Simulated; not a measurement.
A geometry optimisation was started from the structure below. TaH4, start shape: tetrahedral.

```xyz
5

Ta     0.0000     0.0000     0.0000
H      0.0000     0.0000     1.9445
H      1.8333     0.0000    -0.6482
H     -0.9167     1.5877    -0.6482
H     -0.9167    -1.5877    -0.6482
```
Charge 0, spin multiplicity 2.

Problem. What does the optimisation end at, by CCSD(T)/def2-TZVP with def2 ECPs, unrestricted, no frozen orbitals as run?

Solution. After 5 energy evaluations the energy has fallen by 14.7 kcal/mol and the intended bonds are there, in a shape that is tetrahedral. The end point (D2d): first-order saddle, 700i cm⁻¹. The lowest imaginary mode moves mainly H2, H3, H4, H5.
Displaced along the imaginary mode, the structure relaxes by a further 0.18 kcal/mol and now the bonds are those of the previous point, in a shape that is tetrahedral (now against before: another conformation or arrangement). The end point (D2d): minimum.

Final geometry:
Distances (Å): Ta1–H2 1.780, Ta1–H3 1.780, Ta1–H4 1.780, Ta1–H5 1.780; angles (°): H2–Ta1–H3 106.6, H2–Ta1–H4 115.3, H2–Ta1–H5 106.6, H3–Ta1–H4 106.6, H3–Ta1–H5 115.3, H4–Ta1–H5 106.6.

At the end point <S²> of the reference = 0.76. Frozen orbitals beyond the core potentials: 0. Spin–orbit coupling is left out, which matters for heavy atoms. The multiplicity was held at 2; other spin states were not compared, and one may lie lower. Bonds are judged by distance (1.2 times the sum of covalent radii, 1.32 for bridging hydrogen, 1.5 where pieces are held stiffly; atoms across a flat four-ring of two O, N, S or halogen bridges, and doubly bridged s-block atoms, are not joined).
